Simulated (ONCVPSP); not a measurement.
**Cutoff test, francium, ONCV**

ONCVPSP 4.0.1 input, shortened (lines: element, Z, core and valence counts, functional; n l f; lmax; l rc ep ncon nbas qcut; lloc lpopt rc5 dvloc0; l nproj debl; icmod fcfact rcfact), PBE, fully relativistic:

```
  Fr 87.00   15    1        4      upf
    1    0    2.00
    2    0    2.00
    2    1    6.00
    3    0    2.00
    3    1    6.00
    3    2   10.00
    4    0    2.00
    4    1    6.00
    4    2   10.00
    4    3   14.00
    5    0    2.00
    5    1    6.00
    5    2   10.00
    6    0    2.00
    6    1    6.00
    7    0    1.00
    2
    0    4.00    0.00    4    7    1.30
    1    4.05    0.32    4    9    2.20
    2    4.00    0.33    4    9    2.30
    4    5    2.65    0.00
    0    3    0.40
    1    2    2.80
    2    2    0.50
    3    5.50    1.45
```

Open shells are filled in proportion to 2j + 1.

In the d channel the program set the typed energies aside and used 0.050, 0.550 Ha (j = l + 1/2; the other j can differ).

Question: For each optimised wave give the share of its norm inside rc, the residual kinetic energy above qcut (Ha) and the cutoffs (Ha) for errors of 10, 1, 0.1 and 0.01 mHa per electron.

Answer:

| wave | norm inside rc | residual KE | 10 mHa | 1 mHa | 0.1 mHa | 0.01 mHa |
| --- | --- | --- | --- | --- | --- | --- |
| 7s | 0.225 | 1.5e-03 | 0.3 | 0.9 | 3.0 | 5.5 |
| s projector 2 | 0.303 | 4.0e-02 | 1.3 | 7.0 | 10.6 | 12.4 |
| s projector 3 | 0.185 | 1.4e-01 | 2.0 | 5.2 | 14.0 | 17.6 |
| p projector 1 j=3/2 | 0.198 | 9.0e-04 | 0.8 | 2.6 | 15.1 | 17.8 |
| p projector 2 j=3/2 | 0.193 | 2.5e-01 | 10.1 | 19.9 | 23.1 | 28.2 |
| p projector 1 j=1/2 | 0.193 | 4.4e-04 | 0.4 | 1.8 | 11.8 | 17.0 |
| p projector 2 j=1/2 | 0.200 | 2.4e-01 | 11.6 | 20.4 | 24.0 | 32.5 |
| d projector 1 j=5/2 | 0.623 | 5.5e-04 | 1.7 | 2.5 | 5.8 | 18.1 |
| d projector 2 j=5/2 | 0.175 | 1.8e-03 | 2.0 | 2.8 | 4.9 | 9.7 |
| d projector 1 j=3/2 | 0.648 | 8.1e-04 | 1.8 | 2.7 | 8.5 | 18.6 |
| d projector 2 j=3/2 | 0.173 | 2.6e-03 | 2.1 | 2.9 | 5.3 | 12.1 |

The occupied waves need 0.9 Ha and 3.0 Ha for 1 and 0.1 mHa. The cutoffs count occupied waves only; projector 2 of the p channel, the hardest unoccupied one, needs 20 Ha at the loose tolerance. Note: ghosts flagged at negative energy: s at -24.8 eV, d5/2 at -17.5 eV; GHOST(+) flagged for s at 0.37 eV, p1/2 at 63.4 eV, s at 101.9 eV. A true bound ghost makes a file unfit for plane-wave use.

Time and hardware: the ONCVPSP run behind this took 7 s on one thread (processor not recorded).
